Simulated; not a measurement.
A made-up structure of C$_{2}$H$_{3}$BN (charge -1), closed shell:

B1  (-1.099, 1.277, 0.151)
N2  (-0.747, -0.182, 0.497)
C3  (0.435, -0.926, 0.099)
C4  (1.508, -1.721, -0.219)
H5  (-0.296, 2.086, -0.614)
H6  (-2.264, 1.824, 0.613)
H7  (2.463, -2.358, -0.527)
(Å)

It is relaxed with PBE-D4/def2-SVPD and then PBE0-D4/def2-TZVPD. Atoms count as bonded within 1.22 times the sum of their covalent radii (H–H: 0.88 Å). The end point is not checked to be a true minimum.

Question: Does its bonding change? (A judgement: the text doesn't fix the answer.)

Answer: The calculation gives: No: no bond forms or breaks.

Where it ends: The first stage lowers the energy by 1.97 eV in 17 steps. It ends as C₂H₃BN ([BH2][N][C][CH]), total charge -1:
B1  (-0.981, 1.140, 0.135)
N2  (-0.666, -0.163, 0.445)
C3  (0.388, -0.827, 0.088)
C4  (1.347, -1.537, -0.195)
H5  (-0.266, 1.862, -0.550)
H6  (-2.021, 1.628, 0.549)
H7  (2.199, -2.104, -0.472)
(Å)

Labels in which every atom is bracketed show which atoms are joined, not bond orders.

For scale, one of the runs: PBE0-D4/def2-TZVPD relaxation, 175 basis functions, launched by `dft run in.yaml --threads 2 --pin off --events-out ev --progress --plain --max-ram 4352MiB`. The run took about 58 s on 2 CPU threads of an Arm Neoverse V1 (shared host).
